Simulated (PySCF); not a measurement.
**Polarisability and C₆ of Rn²⁺ (radon, charge +2)**

[Xe] 4f14 5d10 6s2 6p4, high-spin 3P determinant. All numbers are calculated (PySCF 2.14, the spin-free X2C one-electron Hamiltonian (Gaussian nucleus), in ANO-RCC-VTZP (8s7p5d3f2g, 93 functions)). Coupled (time-dependent) response in atomic units; α is the mean over directions. The basis has no added diffuse functions, which lowers α and C₆.

```tsv
method	mean α (bohr³)	α xx, yy, zz	C₆ (like pair)	S(−4)
UHF	13.81	13.59, 14.24, 13.59	121.6	23.37
PBE	14.05	13.73, 14.69, 13.73	123.7	24.95
```

S(−4) is the Cauchy moment in α(ω) = α(0) + S(−4) ω² + …

Spin-orbit coupling is absent.

α(iu) at UHF:

```json
{"u (hartree)": "0", "α(iu) (bohr³)": "13.81"}
{"u (hartree)": "0.0500", "α(iu) (bohr³)": "13.75"}
{"u (hartree)": "0.100", "α(iu) (bohr³)": "13.58"}
{"u (hartree)": "0.200", "α(iu) (bohr³)": "12.94"}
{"u (hartree)": "0.300", "α(iu) (bohr³)": "12.01"}
{"u (hartree)": "0.500", "α(iu) (bohr³)": "9.843"}
{"u (hartree)": "0.750", "α(iu) (bohr³)": "7.422"}
{"u (hartree)": "1.00", "α(iu) (bohr³)": "5.664"}
{"u (hartree)": "1.50", "α(iu) (bohr³)": "3.600"}
{"u (hartree)": "2.00", "α(iu) (bohr³)": "2.530"}
{"u (hartree)": "3.00", "α(iu) (bohr³)": "1.487"}
{"u (hartree)": "5.00", "α(iu) (bohr³)": "0.7075"}
```

A single London oscillator, α(iu) = α/(1 + u²/ω²), gives C₆ = (3/4) ω α². Matching the computed C₆ needs ω = 4 × 121.6 / (3 × 13.81²) = 0.850 hartree.

For an ion, C₆ is the dispersion term alone; charge-induced terms of lower order in 1/R come first.

The components differ because the open shell of this determinant is not spherical; for a pure term their mean is the scalar polarisability.

Spin-orbit coupling is strong in this species (close to jj coupling), so the high-spin LS determinant is a model state, not a physical level.
